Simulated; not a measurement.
Reactions of C4H10F3GeN (`CC(C)(C)[NH][Ge]([F])([F])[F]`).

Program: an electronic-structure code. Geometries: PBE0-D4/def2-TZVP. ΔE: electronic, gas phase. CCSD(T)/CBS adds triple-zeta CCSD(T) − MP2 to the extrapolated MP2 energy (def2 sets, frozen cores). This one scheme is used for every species. Functionals use def2-TZVPP. For Ga, Ge, Se outer-core shells are correlated without core-valence functions, which leaves a few kJ/mol of doubt a bond. Scalar relativity is left out up to krypton. One conformer a species, not always the lowest. Close contacts that the SMILES don't draw, and that count in the energies: Ge···O 2.15 Å in `CC(=O)[O][Ge]([F])([F])[F]`.

| reaction | ωB97X-V (eV) | B97M-V (eV) | revPBE-D4 (eV) |
| --- | --- | --- | --- |
| `CC(C)(C)[NH][Ge]([F])([F])[F]` + `C=CN[SiH3]` → `C=CN([SiH3])C(C)(C)C` + `[NH2][Ge]([F])([F])[F]` | 0.24 | 0.24 | 0.15 |
| `CC(C)(C)[NH][Ge]([F])([F])[F]` + `[Cl][Ga]([Cl])[GeH3]` → `[F][Ge]([F])([F])[GeH3]` + `CC(C)(C)[NH][Ga]([Cl])[Cl]` | -0.02 | -0.01 | -0.06 |
| `CC(C)(C)[NH][Ge]([F])([F])[F]` + `CC(=O)O` → `CC(=O)[O][Ge]([F])([F])[F]` + `CC(C)(C)N` | 0.05 | -0.06 | 0.05 |
| `CC(C)(C)[NH][Ge]([F])([F])[F]` + HCl → `[F][Ge]([F])([F])[Cl]` + `CC(C)(C)N` | -0.28 | -0.38 | -0.32 |
| `CC(C)(C)[NH][Ge]([F])([F])[F]` + H₂Se → `[F][Ge]([F])([F])[SeH]` + `CC(C)(C)N` | -0.23 | -0.28 | -0.35 |
| `CC(C)(C)[NH][Ge]([F])([F])[F]` + H₂ → `[F][GeH]([F])[F]` + `CC(C)(C)N` | 0.10 | 0.01 | 0.12 |
| `CC(C)(C)[NH][Ge]([F])([F])[F]` + NH₃ → `[NH2][Ge]([F])([F])[F]` + `CC(C)(C)N` | 0.09 | 0.08 | 0.10 |
| `CC(C)(C)[NH][Ge]([F])([F])[F]` + `CNC` → `C[N](C)[Ge]([F])([F])[F]` + `CC(C)(C)N` | 0.07 | 0.08 | 0.06 |
| `CC(C)(C)[NH][Ge]([F])([F])[F]` → `[NH2][Ge]([F])([F])[F]` + `C=C(C)C` | 0.94 | 0.78 | 0.82 |
| `CC(C)(C)[NH][Ge]([F])([F])[F]` → `CC[N](CC)[Ge]([F])([F])[F]` | 0.47 | 0.51 | 0.44 |

Problem. Give the CCSD(T)/CBS values in the same order. (An estimate is asked.)

Solution. The program gave: 0.21, -0.03, 0.08, -0.22, -0.21, 0.15, 0.12, 0.06, 0.85, 0.51 eV.

Largest T1 diagnostic: 0.015, for `CC(=O)O`.

Wall-clock times of runs on species here (2 to 23 atoms): revPBE-D4/def2-TZVPP single point (21 runs), 0.1 to 11 s each on 2 to 4 threads, plus one NVIDIA H100 GPU for 6 of the runs; PBE0-D4/def2-TZVP vibrational analysis (17 runs), 0.15 s to 5.1 min each on 2 to 4 threads, plus one NVIDIA H100 GPU for 3 of the runs. They ran on various AMD EPYC and Arm Neoverse processors (where recorded). Some hosts and some GPUs were shared, and the program was a development build.
